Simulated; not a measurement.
Values are calculated unless marked as measured or tabulated.
Species: Hs3+. Configuration: [Rn] 5f14 6d4 7s1. Code: a radial shooting solver on a logarithmic mesh with Libxc functionals. Model: scalar-relativistic Kohn-Sham, PBEsol, spin-polarised, spherical densities, finite nucleus; open shells are filled with parallel spins first (spin-orbit coupling, left out, can overturn this in heavy ions); Fermi nuclear charge, rms radius 5.97 fm (estimated from 0.836 A^(1/3) + 0.57 fm).

Normalised radial functions P(r) = r R(r), r in bohr:

```
   r/bohr * 7s up, o 7s down (the largest magnitude, 0.732, reaches the edge; | marks zero, & curves that meet)
0.0004642                             |&
0.0006291                             |o*
0.0008595                             | &
 0.001165                             | &
 0.001591                             | &
 0.002157                             |  &
 0.002923                             |  &
 0.003993                             |  &
 0.005412                             | &
 0.007393                             | &
  0.01002                             &
  0.01369                            &|
  0.01855                          &  |
  0.02514                         &   |
  0.03435                          &  |
  0.04655                             &
   0.0636                             |   &
  0.08619                             |    &
   0.1168                             |&
   0.1596                       &     |
   0.2163                       &     |
   0.2955                             |   &
   0.4004                             |         &
   0.5427                             |&
   0.7414               &             |
    1.005                  &          |
    1.373                             |         &
     1.86                             |                          &
    2.542                             |                          &
    3.445                             |             *o
    4.668                             |   *o
    6.378                             |&
```

7s up: eigenvalue -34.696 eV, 6 radial nodes at r = 0.0111, 0.0479, 0.124, 0.269, 0.550, 1.21 bohr, <r> = 2.35 bohr, 90 % of the charge inside 3.31 bohr. 7s down (empty): eigenvalue -31.119 eV, 6 radial nodes at r = 0.0111, 0.0479, 0.124, 0.269, 0.549, 1.20 bohr, <r> = 2.38 bohr, 90 % of the charge inside 3.37 bohr.

Cost: the run behind this needed 0.37 s of wall time on one thread (processor not recorded).
